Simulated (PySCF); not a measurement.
All of these have the formula C7H10. Level of theory: TDDFT CAM-B3LYP/def2-SVPD, vertical, gas phase, core orbitals frozen in the response in PySCF. Geometries: PBE0-D3(BJ)/def2-SVP; one conformer of each isolated species. Triplets are in the Tamm–Dancoff approximation.

Problem. Rank by computed lowest triplet energy, highest first.
A. `C=C/C=C/C(=C)C`
B. `C1=C[C@H]2CC[C@@H]1C2`
C. `C=C/C=C\CC=C`
D. `C=CC(C=C)C=C`

Solution. D (4.28 eV), B (4.05 eV), C (3.10 eV), A (2.57 eV).

| SMILES | T1 (eV) | α (au) | HOMO (eV) | f (S1) | first f ≥ 0.01 (nm) | S1 mainly |
| --- | --- | --- | --- | --- | --- | --- |
| C=CC(C=C)C=C | 4.28 | 87.1 | -8.73 | 0.305 | 184 | H→L (66%) |
| C1=C[C@H]2CC[C@@H]1C2 | 4.05 | 74.4 | -8.16 | 0.129 | 189 | H→L (95%) |
| C=C/C=C\CC=C | 3.10 | 95.3 | -7.81 | 0.886 | 222 | H→L (97%) |
| C=C/C=C/C(=C)C | 2.57 | 102.5 | -7.36 | 1.045 | 253 | H→L (98%) |

H and L stand for HOMO and LUMO.

- `C=CC(C=C)C=C`: Löwdin shares by element: HOMO carbon 67% or more (atoms not listed hold the other 33%); LUMO carbon 55% or more (atoms not listed hold the other 45%).
- `C1=C[C@H]2CC[C@@H]1C2`: Löwdin shares by element: HOMO carbon 76% or more (atoms not listed hold the other 24%); LUMO carbon 54% or more, hydrogen 12% or more (atoms not listed hold the other 34%).
- `C=C/C=C\CC=C`: Löwdin shares by element: HOMO carbon 82% or more (atoms not listed hold the other 18%); LUMO carbon 71% or more (atoms not listed hold the other 29%).
- `C=C/C=C/C(=C)C`: Löwdin shares by element: HOMO carbon 67% or more (atoms not listed hold the other 33%); LUMO carbon 65% or more (atoms not listed hold the other 35%).

Time and hardware: 4 timed runs behind this (TDDFT CAM-B3LYP/def2-SVPD; inputs of 17 atoms) took 91 s to 3.8 min of wall time each, on one thread (processor not recorded).
